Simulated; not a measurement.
The numbers below are computed, except where a source is named.
Ca13+, 7 electrons, occupied as [He] 2s2 2p2.75 3s0.25 (fractional occupations, a model configuration). Code: a radial shooting solver on a logarithmic mesh with Libxc functionals. Model: non-relativistic Kohn-Sham, AM05, spin-polarised, spherical densities, point nucleus; open shells are filled with parallel spins first.

Local quantities along the radius. ELF = 1/(1 + alpha^2) is the electron localisation function; alpha = (tau - tau_W)/tau_unif compares the Pauli kinetic energy density with that of the uniform gas (summed over spins).

```
   r/bohr * ELF (the largest magnitude, 1, reaches the edge; | marks zero)
   0.0035 |                                                      *
 0.004343 |                                                      *
 0.005434 |                                                      *
 0.006798 |                                                      *
 0.008437 |                                                      *
  0.01056 |                                                      *
  0.01321 |                                                      *
  0.01652 |                                                      *
   0.0205 |                                                      *
  0.02565 |                                                      *
  0.03209 |                                                      *
  0.03983 |                                                      *
  0.04983 |                                                      *
  0.06234 |                                                    *
  0.07799 |                                              *
   0.0968 |                             *
   0.1211 |             *
   0.1515 |            *
    0.188 |                         *
   0.2352 |                                          *
   0.2943 |                                                *
   0.3682 |                                                *
    0.457 |                                        *
   0.5717 |             *
   0.7153 |  *
   0.8877 |     *
    1.111 |                                 *
    1.389 |                                                   *
    1.738 |                                                      *
    2.157 |                                                      *
```

On this mesh the ELF has minima near r = 0.14, 0.72 bohr, which separate the shells, and maxima near 0.33 (0.89).

Self-consistent cycle (total energy in hartree, residual of the potential): 1: -560.794139, 1e+01; 2: -561.674575, 9e+00; 3: -562.435068, 8e-02; 4: -562.435228, 5e-02; 5: -562.435245, 7e-04; 6: -562.435245, 6e-06; 7: -562.435245, 7e-06; 8: -562.435245, 3e-06; 9: -562.435245, 2e-06; 10: -562.435245, 7e-07; 11: -562.435245, 3e-07; 12: -562.435245, 3e-09.

The run behind this took 0.1 s on one thread (processor not recorded).
